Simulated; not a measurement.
**Cost against result**

Saddle point of CH4BCl3, closed shell (CH₃BCl₂ ([CH3][B]([Cl])[Cl]) + HCl → BCl₃ ([Cl][B]([Cl])[Cl]) + CH₄; bonds formed: B1–Cl6, C2–H5; bonds broken: B1–C2, H5–Cl6), PBE0-D4/def2-TZVP structure:

```tsv
atom	x (Å)	y (Å)	z (Å)
B1	-0.2652	-0.7636	0.1698
C2	-0.0591	0.8916	-0.2521
Cl3	-0.7471	-1.7238	-1.2425
Cl4	-1.1767	-0.9242	1.6838
H5	0.9705	0.0318	0.1333
Cl6	1.7481	-1.2325	0.5932
H7	-1.1292	1.0076	-0.4425
H8	0.4575	1.1206	-1.1862
H9	0.2014	1.5925	0.5434
```

Barriers are electronic and count from the start structure reached by relaxing down the imaginary mode.

Computed with an electronic-structure code (basis: as named in each row); correlated methods freeze the cores. B3LYP uses VWN-RPA correlation. Extrapolation: Hartree–Fock as exp(−7.88 √X), correlation as X^−2.97.

Times are rough, for one single point on 4 threads of a shared host (Intel Xeon Platinum 8488C).

The estimate by CCSD(T) at an estimated basis limit (MP2 extrapolated from triple and quadruple zeta, plus CCSD(T) − MP2 in triple zeta) is 1.512 eV.

| method | basis | time (s) | barrier (eV) | method less estimate |
| --- | --- | --- | --- | --- |
| HF | STO-3G | under 1 | 2.589 | 1.077 |
| PBE-D4 | STO-3G | under 1 | 1.053 | -0.459 |
| SPW92 | def2-SVP | under 1 | 0.620 | -0.892 |
| B3LYP-D4 | 6-31G | under 1 | 1.541 | 0.029 |
| PBE-D4 | def2-SVP | under 1 | 1.018 | -0.494 |
| PBE0-D4 | def2-SVP | under 1 | 1.197 | -0.315 |
| SPW92 | def2-TZVPP | 1 | 0.767 | -0.745 |
| PBE-D4 | def2-TZVPP | 1 | 1.135 | -0.377 |
| BLYP-D4 | def2-TZVPP | 1 | 1.430 | -0.082 |
| B3LYP-D4 | def2-TZVPP | 2 | 1.538 | 0.026 |
| BHLYP-D4 | def2-TZVPP | 2 | 1.745 | 0.233 |
| PBE0-D4 | def2-TZVPP | 2 | 1.288 | -0.224 |
| wB97M-V | def2-SVP | 2 | 1.348 | -0.164 |
| CCSD(T) | def2-SVP | 2 | 1.635 | 0.123 |
| CAM-B3LYP-D4 | def2-TZVPP | 2 | 1.594 | 0.082 |
| r2SCAN-D4 | def2-TZVPP | 3 | 1.262 | -0.250 |
| r2SCAN0-D4 | def2-TZVPP | 3 | 1.367 | -0.145 |
| RPA on PBE | def2-TZVPP | 3 | 1.586 | 0.074 |
| B2PLYP | def2-TZVPP | 4 | 1.577 | 0.065 |
| PBE-QIDH | def2-TZVPP | 4 | 1.392 | -0.120 |
| B97M-V | def2-TZVPP | 5 | 1.500 | -0.012 |
| wB97X-V | def2-TZVPP | 5 | 1.516 | 0.004 |
| wB97M-V | def2-TZVPP | 6 | 1.477 | -0.035 |
| MP2 | def2-QZVPP | 14 | 1.354 | -0.158 |
| CCSD(T) | def2-TZVPP | 67 | 1.569 | 0.057 |

All methods are single points on the PBE0-D4 structures.

T1 diagnostic: at most 0.011.

Hydrogen chloride, the by-product of chloride precursors, can attack films and sites by steps of this kind.

Labels in which every atom is bracketed show which atoms are joined, not bond orders.
